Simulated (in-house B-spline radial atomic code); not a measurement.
**Removing one electron from Mt LXIV (Mt63+)**

Closed shell [Kr] 4d10. Computed with an all-electron radial atomic-structure program (B-spline basis): Koopmans values of Dirac-Hartree-Fock plus a diagonal self-energy, in second order or with its direct term screened (direct RPA, with the hole-particle interaction, or full time-dependent Hartree-Fock), linearised in energy; no-pair Dirac-Coulomb Hamiltonian, finite nucleus. Shifts add to the Koopmans value (the ΔSCF shift is orbital relaxation alone); the final value takes TDHF screening with Breit and QED.

Command:
```bash
python run_mb.py task.json out
```
Settings (nuclear radius in fm, box in bohr, cutoff in hartree):
```
basis_form          2
Z                   109
core_configuration  [Kr] 4d10
rms_radius          6.01962
mass_number         277
speed_of_light      137.036
box_radius          2.165
lmax                7
intervals           55
virtual_cutoff      47524.0
```

Cost of the run: 50 s on 1 thread of Intel(R) Xeon(R) Platinum 8488C (shared host).

Energies in eV:

| subshell | Koopmans | ΔSCF shift | second order | direct RPA | hole-particle | TDHF | Breit + QED | final |
| --- | --- | --- | --- | --- | --- | --- | --- | --- |
| 4d5/2 | 4469.22 | -1.672 | ? | ? | ? | ? | ? | ? |
| 4d3/2 | 4602.80 | -1.918 | 0.336 | 0.360 | 0.291 | 0.301 | -5.342 | 4597.76 |

(1) What does the self-energy do to 4d5/2?

Results:

(1) It shifts the removal energy by 0.267 eV in second order, 0.357 with direct RPA, 0.287 with the hole-particle term and 0.297 with TDHF screening (quasi-particle weight 0.995); Breit and QED add -3.761 eV. The final value is 4465.76 eV, against 4464 ± 19 eV (NIST, tabulated theory).
